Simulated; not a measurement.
Program: an electronic-structure code. Geometries: PBE0-D4/def2-TZVP. ΔE: electronic, gas phase. CBS: MP2 limit from def2 TZ/QZ plus the TZ coupled-cluster correction, frozen cores. This one scheme is used for every species. DFT in def2-TZVPP. Each species was taken in one conformer, which may not be the lowest.

Consider the cleavage of the B–Si bond: `BS[SiH2]BC` + `[SiH3]N[SiH3]` → `CBN([SiH3])[SiH3]` + `BS[SiH3]`.

| level | ΔE (kJ/mol) |
| --- | --- |
| ωB97M-V | -137.7 |
| PBE0 | -126.6 |

(1) What does CCSD(T)/CBS give? (Best estimate.)

Largest T1 diagnostic among the species: 0.014.

Answers

(1) The program gave: -134.9 kJ/mol. The listed levels differ from it by -2.8, 8.3 kJ/mol.

From PBE to PBE0 (25 % exact exchange), in def2-TZVPP and without D4, ΔE moves by −3.4 kJ/mol. The D4 term adds −3.3 kJ/mol with B3LYP and −1.6 kJ/mol with PBE0; it sums over pairs of atoms, weighted by their polarisabilities, and B3LYP, whose exchange is more repulsive, gets the larger term.

B3LYP here is the variant with VWN-RPA as its local correlation; programs differ in this.

CCSD(T)/CBS has its own doubt, a few kJ/mol and more with outer-core shells, so smaller differences from it don't rank the levels.

Wall times of runs on species here: PBE0-D4/def2-TZVP vibrational analysis (3 runs), 72 s to 3.5 min each. They ran on 2 threads of AMD EPYC 7R13 or Arm Neoverse V1 (where recorded), plus one NVIDIA H100 GPU for one of the runs. Some shared hosts and GPUs; development build.
